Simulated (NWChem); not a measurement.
# CH₃BO; SMILES of its parts B.[O+]#[C-]

```xyz
6

B      0.0000     0.0000    -1.3256
H     -0.2601    -1.1571    -1.6500
H     -0.8720     0.8038    -1.6500
H      1.1321     0.3533    -1.6500
O      0.0000     0.0000     1.3351
C      0.0000     0.0000     0.1865
```
Atoms are numbered in this order, from 1.

Structure relaxed at the PBE-D3(BJ)/def2-SVP level.

List the 4 lowest vertical singlet excitations from PBE/def2-TZVP, TDA (NWChem).


```
state  energy (eV)  oscillator strength  leading excitation (squared amplitude)
-----  -----------  -------------------  --------------------------------------
S1            5.64                0.000                      HOMO → LUMO (0.47)
S2            5.98                0.012                  HOMO−1 → LUMO+1 (0.35)
S3            5.98                0.012                    HOMO → LUMO+1 (0.35)
S4            7.90                0.050                    HOMO−2 → LUMO (0.88)
```
